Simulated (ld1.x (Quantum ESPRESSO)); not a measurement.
## astatine: TM pseudisation with PBE, fully relativistic reference atom.

ld1.x (Quantum ESPRESSO) 7.5 input, shortened:

```
&input
   title='At', zed=85., rel=2, dft='PBE', iswitch=3,
   config='[Xe] 4f14 5d10 6s2 6p5 6d-2', rel_dist='average'
 /
 &inputp
   pseudotype=2, tm=.true., lloc=-1, rcloc=1.35,
   nlcc=.true., new_core_ps=.true., rcore=0.70
 /
3
6S  1  0   2.00   0.00  1.50  1.50  0.0
6P  2  1   5.00   0.00  1.65  1.65  0.0
6D  3  2  -2.00  -0.05  1.70  1.70  0.0
 &test
   configts(1)='6s2 6p5'
 /
```

Open shells are filled in proportion to 2j + 1 (rel_dist='average').

All-electron outer shells of the reference configuration (PBE, scalar-relativistic, ld1.x):

```tsv
shell	level (eV)	outermost node (bohr)	outermost maximum (bohr)
5p	-116.83	0.46	0.82
5d	-39.62	0.49	0.97
6s	-19.37	0.93	1.70
6p	-6.67	1.07	2.19
```

Task: Estimate the cutoffs (Ry, on a coarse ladder) from which the occupation-weighted sum of valence levels, in a spherical-Bessel basis at the reference potential, stays within 10 and 1 mRy of its value at 400 Ry.

Result: 70 Ry and 160 Ry.

Task: Does the potential have ghost states?

Result: Ghost states, extra bound levels that the all-electron valence spectrum of the same l lacks: s at -175.4 eV, d3/2 at -105.6 eV, d5/2 at -81.0 eV, p3/2 at -52.6 eV, p1/2 at -49.8 eV and 2 more. A true bound ghost makes a file unfit for plane-wave use.

Task: Tests: 6s2 6p4; 6s2 6p3; 6s2 6p2; 6s2 6p4.5; 6s1 6p5; 6s2 6p5.3; 6s1 6p6. Which has the largest error in its energy relative to the reference configuration, and how large is it?

Result: 6s2 6p2, with -164 meV (all-electron minus pseudo) on +57.53 eV.

Run time: the run behind this took 1.7 s (wall time) on one thread (processor not recorded).
